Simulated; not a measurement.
The numbers below are computed, except where a source is named.
Polarisability of the neptunium ion Np2+, [Rn] 5f5, at imaginary frequency. Code: a radial shooting solver on a logarithmic mesh with Libxc functionals. Model: scalar-relativistic Kohn-Sham, LDA (Slater exchange, Perdew-Wang correlation), spin-unpolarised, spherical densities, finite nucleus; Fermi nuclear charge, rms radius 5.7436 fm. Response by self-consistent Sternheimer equations with the Hartree and adiabatic LDA kernel, the relativistic mass of each level held fixed and spin-orbit coupling left out.

w (hartree)  alpha1(iw) (bohr^3)
0.00266                    21.05
0.0143                     20.63
0.0360                     18.76
0.0697                     15.62
0.118                      12.94
0.186                      11.29
0.280                      10.18
0.413                      9.109
0.605                      7.780
0.892                      6.107
1.35                       4.254
2.12                       2.560
3.59                       1.285
6.94                      0.4859
17.5                      0.1102

Static values: alpha1 = 21.07 bohr^3 (3.122 angstrom^3; uncoupled 76.28).

Cost: the calculation behind this took 1.1 s on one thread (processor not recorded).
